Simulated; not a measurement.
A series at Sn: from `[CH3][SnH]([CH3])[CH3]`, ligands are replaced one by one, each step taking up H₂O and setting free CH₄; n counts the steps. PBE0-D4/def2-TZVP geometries. Each molecule was computed in one conformer, which needn't be the lowest.

```json
{"n": "0", "molecule": "`[CH3][SnH]([CH3])[CH3]`", "HOMO energy, ωB97M-V/def2-TZVPP (eV)": "-10.02"}
{"n": "1", "molecule": "`[CH3][SnH]([CH3])[OH]`", "HOMO energy, ωB97M-V/def2-TZVPP (eV)": "-9.92"}
{"n": "2", "molecule": "`[CH3][SnH]([OH])[OH]`", "HOMO energy, ωB97M-V/def2-TZVPP (eV)": "-10.56"}
{"n": "3", "molecule": "`[OH][SnH]([OH])[OH]`", "HOMO energy, ωB97M-V/def2-TZVPP (eV)": "?"}
```

By hand: fit a straight line y = ȳ + b (n − n̄) to the 3 given rows and predict n = 3.

n̄ = 1.000, ȳ = -10.167; Σ(n − n̄)(y − ȳ) = -0.540, Σ(n − n̄)² = 2.000, so b = -0.270 eV a step. Prediction: -10.167 + (-0.270) × (2.000) = -10.71 eV.

By hand: compare with the computed value, -11.14 eV, and give the steps along the whole series.

The line misses by -0.43 eV (computed minus predicted). Steps: 0.10, -0.64, -0.58 eV.

The steps change sign along the series, so a line is a poor guide. The highest orbital can change its character along such a series. The miss is 35.2 % of the series' range.

Wall-clock times of runs on species here (8 to 14 atoms): PBE0-D4/def2-TZVPP single point (4 runs), 1.9 to 3.4 s each; PBE0-D4/def2-TZVP vibrational analysis (4 runs), 69 s to 3.5 min each. They ran on 4 threads of Arm Neoverse V1 or Arm Neoverse V2 (where recorded). Some hosts were shared, and the program was a development build.
